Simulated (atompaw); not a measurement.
**Au (Z = 79) PAW (atompaw): all-electron and pseudo phase curves**

Au (Z = 79), PAW, made with atompaw 4.2.0.5 (PBE, scalar-relativistic). Core [Kr] 4d10 4f14 5s2, reference 5p6 5d10 6s1 6p0. Waves: 6s (bound): rc 2.35 bohr; 6s channel at 2.65 Ry: rc 2.35 bohr; 5p (bound): rc 1.85 bohr; 6p (bound, empty): rc 2.10 bohr; 5d (bound): rc 2.35 bohr; 5d channel at 0.25 Ry: rc 2.35 bohr. Local part: bessel scheme, radius 1.95 bohr. Core correction: smooth core density matched at 1.80 bohr. Augmentation charge: besselshape compensation charge, radius 1.95 bohr; PAW radius 2.35 bohr; waves and projectors: custom polynom vanderbiltortho.

The phase is arctan(r·u′/u) with u = r·R(r), unwrapped; energies in Ry, scanned from -6 to 5 Ry. A pole is an energy at which the radial function vanishes at the test radius. The pseudo phase is shifted by a multiple of π to meet the all-electron one at the reference energy, and phase errors are pseudo minus all-electron; the curves can meet again beyond the range given. Levels narrower than the energy grid can be missing from the lists of poles.

```json
{"channel": "s", "radius (bohr)": "2.36", "reference energy (Ry)": "-0.42", "poles, all-electron": "2.54", "poles, pseudo": "2.54", "unbroken range about the reference energy with phases within 0.05 rad": "the whole range", "phase error 1 Ry above the reference energy (rad)": "-0.001"}
{"channel": "p", "radius (bohr)": "2.36", "reference energy (Ry)": "-0.06", "poles, all-electron": "-4.32, 4.62", "poles, pseudo": "-4.32, 4.74", "unbroken range about the reference energy with phases within 0.05 rad": "the whole range", "phase error 1 Ry above the reference energy (rad)": "+0.003"}
{"channel": "d", "radius (bohr)": "2.36", "reference energy (Ry)": "-0.51", "poles, all-electron": "0.04", "poles, pseudo": "0.04", "unbroken range about the reference energy with phases within 0.05 rad": "below 3.2", "phase error 1 Ry above the reference energy (rad)": "+0.000"}
```

Phases in the s channel:

| E (Ry) | all-electron | pseudo |
| --- | --- | --- |
| -6.00 | 1.381 | 1.378 |
| -5.52 | 1.370 | 1.367 |
| -5.04 | 1.357 | 1.355 |
| -4.56 | 1.342 | 1.340 |
| -4.08 | 1.324 | 1.322 |
| -3.60 | 1.301 | 1.299 |
| -3.12 | 1.270 | 1.269 |
| -2.64 | 1.229 | 1.228 |
| -2.16 | 1.167 | 1.166 |
| -1.68 | 1.066 | 1.065 |
| -1.20 | 0.875 | 0.874 |
| -0.72 | 0.433 | 0.433 |
| -0.24 | -0.424 | -0.424 |
| 0.24 | -1.027 | -1.027 |
| 0.72 | -1.282 | -1.283 |
| 1.20 | -1.409 | -1.410 |
| 1.68 | -1.485 | -1.486 |
| 2.16 | -1.538 | -1.536 |
| 2.64 | -1.579 | -1.579 |
| 3.12 | -1.613 | -1.613 |
| 3.60 | -1.644 | -1.644 |
| 4.08 | -1.675 | -1.674 |
| 4.56 | -1.708 | -1.706 |

Time and hardware: the atompaw run behind this took 15 s of wall time on one thread (processor not recorded).
